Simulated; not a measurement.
Species: Lv. Configuration: [Rn] 5f14 6d10 7s2 7p4 (a chosen configuration; the ground configuration is not known).

Method: Dirac Kohn-Sham, OLYP, spin-unpolarised, spherical densities, finite nucleus; open shells fill j = l - 1/2 first; Fermi nuclear charge, rms radius 6.12 fm (estimated from 0.836 A^(1/3) + 0.57 fm); computed with a radial shooting solver on a logarithmic mesh with Libxc functionals.

Energy parts (hartree):
total: -52253.5803
kinetic: 77922.2703
electron-nucleus: -147768.0929
Hartree: 18363.7295
exchange-correlation: -771.4872

Orbitals (lengths in bohr, moments of r in powers of bohr; r(max) is where P^2 peaks; r(90%) holds 90 % of the orbital's charge):
1s1/2: occ. 2; eigenvalue (hartree) -7752.504; <r^2> 0.0001238; <1/r> 204.4; r(max) 0.004764; r(90%) 0.0176
2s1/2: occ. 2; eigenvalue (hartree) -1604.427; <r^2> 0.001744; <1/r> 55.59; r(max) 0.03223; r(90%) 0.0610
2p1/2: occ. 2; eigenvalue (hartree) -1570.318; <r^2> 0.001095; <1/r> 57.01; r(max) 0.02033; r(90%) 0.0509
2p3/2: occ. 4; eigenvalue (hartree) -1081.054; <r^2> 0.002242; <1/r> 30.00; r(max) 0.03314; r(90%) 0.0699
3s1/2: occ. 2; eigenvalue (hartree) -433.8599; <r^2> 0.01164; <1/r> 19.22; r(max) 0.09351; r(90%) 0.149
3p1/2: occ. 2; eigenvalue (hartree) -415.7623; <r^2> 0.01005; <1/r> 19.46; r(max) 0.08445; r(90%) 0.141
3p3/2: occ. 4; eigenvalue (hartree) -296.6839; <r^2> 0.01603; <1/r> 12.29; r(max) 0.1091; r(90%) 0.176
3d3/2: occ. 4; eigenvalue (hartree) -266.9872; <r^2> 0.01167; <1/r> 12.19; r(max) 0.08217; r(90%) 0.155
3d5/2: occ. 6; eigenvalue (hartree) -247.6210; <r^2> 0.01316; <1/r> 11.21; r(max) 0.08806; r(90%) 0.164
4s1/2: occ. 2; eigenvalue (hartree) -126.4073; <r^2> 0.05234; <1/r> 8.120; r(max) 0.2075; r(90%) 0.308
4p1/2: occ. 2; eigenvalue (hartree) -117.2117; <r^2> 0.05032; <1/r> 8.102; r(max) 0.2012; r(90%) 0.305
4p3/2: occ. 4; eigenvalue (hartree) -82.85610; <r^2> 0.07408; <1/r> 5.672; r(max) 0.2460; r(90%) 0.368
4d3/2: occ. 4; eigenvalue (hartree) -68.28289; <r^2> 0.06980; <1/r> 5.507; r(max) 0.2319; r(90%) 0.363
4d5/2: occ. 6; eigenvalue (hartree) -62.96498; <r^2> 0.07639; <1/r> 5.156; r(max) 0.2431; r(90%) 0.379
4f5/2: occ. 6; eigenvalue (hartree) -43.88183; <r^2> 0.06452; <1/r> 4.950; r(max) 0.1975; r(90%) 0.360
4f7/2: occ. 8; eigenvalue (hartree) -42.29716; <r^2> 0.06738; <1/r> 4.820; r(max) 0.2022; r(90%) 0.367
5s1/2: occ. 2; eigenvalue (hartree) -34.16680; <r^2> 0.1997; <1/r> 3.757; r(max) 0.4114; r(90%) 0.594
5p1/2: occ. 2; eigenvalue (hartree) -29.92321; <r^2> 0.2050; <1/r> 3.673; r(max) 0.4132; r(90%) 0.605
5p3/2: occ. 4; eigenvalue (hartree) -19.80907; <r^2> 0.2970; <1/r> 2.732; r(max) 0.4960; r(90%) 0.727
5d3/2: occ. 4; eigenvalue (hartree) -13.56012; <r^2> 0.3293; <1/r> 2.535; r(max) 0.5094; r(90%) 0.775
5d5/2: occ. 6; eigenvalue (hartree) -12.16674; <r^2> 0.3603; <1/r> 2.389; r(max) 0.5319; r(90%) 0.811
5f5/2: occ. 6; eigenvalue (hartree) -4.69911; <r^2> 0.4640; <1/r> 2.048; r(max) 0.5614; r(90%) 0.946
5f7/2: occ. 8; eigenvalue (hartree) -4.38419; <r^2> 0.4859; <1/r> 1.994; r(max) 0.5731; r(90%) 0.968
6s1/2: occ. 2; eigenvalue (hartree) -6.89984; <r^2> 0.7926; <1/r> 1.703; r(max) 0.8026; r(90%) 1.18
6p1/2: occ. 2; eigenvalue (hartree) -5.27575; <r^2> 0.8838; <1/r> 1.600; r(max) 0.8348; r(90%) 1.26
6p3/2: occ. 4; eigenvalue (hartree) -2.96207; <r^2> 1.370; <1/r> 1.199; r(max) 1.022; r(90%) 1.57
6d3/2: occ. 4; eigenvalue (hartree) -1.03570; <r^2> 2.103; <1/r> 0.9606; r(max) 1.180; r(90%) 1.99
6d5/2: occ. 6; eigenvalue (hartree) -0.83011; <r^2> 2.411; <1/r> 0.8921; r(max) 1.248; r(90%) 2.14
7s1/2: occ. 2; eigenvalue (hartree) -0.73854; <r^2> 4.359; <1/r> 0.6644; r(max) 1.748; r(90%) 2.83
7p1/2: occ. 2; eigenvalue (hartree) -0.35341; <r^2> 6.275; <1/r> 0.5533; r(max) 1.982; r(90%) 3.46
7p3/2: occ. 2; eigenvalue (hartree) -0.12083; <r^2> 14.35; <1/r> 0.3649; r(max) 2.723; r(90%) 5.40

The highest occupied level is 7p3/2 at -3.288 eV. Summed over all electrons, <r^2> = 96.24 bohr^2, which gives a Langevin (diamagnetic) susceptibility term of -76.2 x 10^-6 cm^3/mol. The electron density at the nucleus is 5.055e+07 e/bohr^3. The density falls to 0.001 e/bohr^3 at r = 4.82 bohr.

Run time: the calculation behind this took 0.25 s (wall time) on one thread (processor not recorded).
